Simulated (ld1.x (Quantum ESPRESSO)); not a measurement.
**Plane-wave convergence, TM potential for silicon (Si)**

ld1.x (Quantum ESPRESSO) 7.5 input, shortened:

```
&input
   title='Si', zed=14., rel=2, dft='PBESOL', iswitch=3,
   config='[Ne] 3s2 3p2 3d-2', rel_dist='average'
 /
 &inputp
   pseudotype=2, tm=.true., lloc=1,
   nlcc=.true., rcore=1.15
 /
3
3S  1  0   2.00   0.00  1.75  1.75  0.0
3D  3  2  -2.00   0.30  1.30  1.30  0.0
3P  2  1   2.00   0.00  1.55  1.55  0.0
 &test
   configts(1)='3s2 3p2'
 /
```

Open shells are filled in proportion to 2j + 1 (rel_dist='average').

The pseudo-atom Hamiltonian at the reference potential is diagonalised in spherical Bessel functions j_l(qr) that vanish at 20 bohr, with q² up to the cutoff. All-electron valence levels (Ry): 3s -0.7914, 3p1/2 -0.2997, 3p3/2 -0.2974.

How do the lowest levels (Ry) of each channel move with the cutoff, and are there ghosts?

| cutoff (Ry) | s #1 | s #2 | d3/2 #1 | d5/2 #1 | p1/2 #1 | p3/2 #1 | f #1 | Σ f·Δε (mRy) |
| --- | --- | --- | --- | --- | --- | --- | --- | --- |
| 8 | -0.7585 | -0.0199 | 0.0571 | 0.0571 | -0.2933 | -0.2933 | 0.1099 | 75.6 |
| 12 | -0.7847 | -0.0221 | 0.0570 | 0.0570 | -0.2934 | -0.2934 | 0.1099 | 23.0 |
| 15 | -0.7881 | -0.0224 | 0.0569 | 0.0569 | -0.2934 | -0.2934 | 0.1099 | 16.2 |
| 21 | -0.7889 | -0.0225 | 0.0568 | 0.0568 | -0.2937 | -0.2937 | 0.1099 | 14.0 |
| 30 | -0.7902 | -0.0226 | 0.0568 | 0.0568 | -0.2958 | -0.2958 | 0.1099 | 7.4 |
| 40 | -0.7913 | -0.0227 | 0.0567 | 0.0567 | -0.2975 | -0.2975 | 0.1099 | 1.7 |
| 45 | -0.7914 | -0.0227 | 0.0567 | 0.0567 | -0.2979 | -0.2979 | 0.1099 | 0.7 |
| 55 | -0.7914 | -0.0227 | 0.0567 | 0.0567 | -0.2980 | -0.2980 | 0.1099 | 0.5 |
| 400 | -0.7914 | -0.0227 | 0.0567 | 0.0567 | -0.2982 | -0.2982 | 0.1099 | 0.0 |

Result: no extra level below or beside the all-electron valence levels (s, d3/2, d5/2, p1/2, p3/2, f tested); 10 mRy is reached at 30 Ry and 1 mRy at 45 Ry.

The calculation behind this took 2 s of wall time on one thread (processor not recorded).
